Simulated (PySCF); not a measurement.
Compound: (MeGaNH)3 ring, C3H12Ga3N3.
Bonds: Ga1–C2, Ga1–N3, Ga1–N9, N3–Ga4, Ga4–C5, Ga4–N6, N6–Ga7, Ga7–C8, Ga7–N9. Hydrogens: H10, H11, H12 on C2; H13 on N3; H14, H15, H16 on C5; H17 on N6; H18, H19, H20 on C8; H21 on N9.

The calculation used PySCF, PBE0-D3(BJ)/def2-SVP geometry optimisation, gas phase.

Entries marked ? are missing. Bonds in one row agree within 0.01 Å.

| coordinate | value |
| --- | --- |
| Ga1–C2, Ga4–C5, Ga7–C8 | ? |
| Ga1–N3 and 5 like bonds | ? |
| C2–H10 and 8 like bonds | 1.101 Å |
| N3–H13, N6–H17, N9–H21 | 1.016 Å |
| C2–Ga1–N3 | ? |
| N3–Ga1–N9 | ? |
| Ga1–N3–Ga4 | ? |

Q: Fill in the missing values.

A: 
- Ga1–C2, Ga4–C5, Ga7–C8 = 1.964 Å (ends: gallium bonded to C and 2 N; carbon bonded to Ga and 3 H); 0.02 Å below the sum of covalent radii, 1.98 Å.
- Ga1–N3 and 5 like bonds = 1.836 Å (ends: gallium bonded to C and 2 N; nitrogen bonded to 2 Ga and H); 0.09 Å below the sum of covalent radii, 1.93 Å.
- C2–Ga1–N3 = 123.3°, at the gallium bonded to C and 2 N; the outer atoms are 3.346 Å apart.
- N3–Ga1–N9 = 113.3°, at the gallium bonded to C and 2 N; the outer atoms are 3.067 Å apart.
- Ga1–N3–Ga4 = 126.8°, at the nitrogen bonded to 2 Ga and H; the outer atoms are 3.284 Å apart.

Radii are Cordero's, carbon taken as 0.76, 0.73 or 0.69 Å for four, three, and two or fewer neighbours.

No PBE0-D3(BJ)/def2-SVP frequencies stand behind this structure, so it isn't proved a minimum. One conformer, not necessarily the lowest (C2–Ga1–N3–Ga4 -179°, C2–Ga1–N9–Ga7 180°, Ga1–N3–Ga4–C5 179°, N3–Ga4–N6–Ga7 1°, Ga4–N6–Ga7–C8 179°).

The PBE0-D3(BJ)/def2-SVP geometry optimisation behind this (21 atoms in its input) took 1.9 min of wall time on 2 threads of AMD EPYC 9R45, with a peak memory of 1.8 GiB. The host was shared with other jobs.
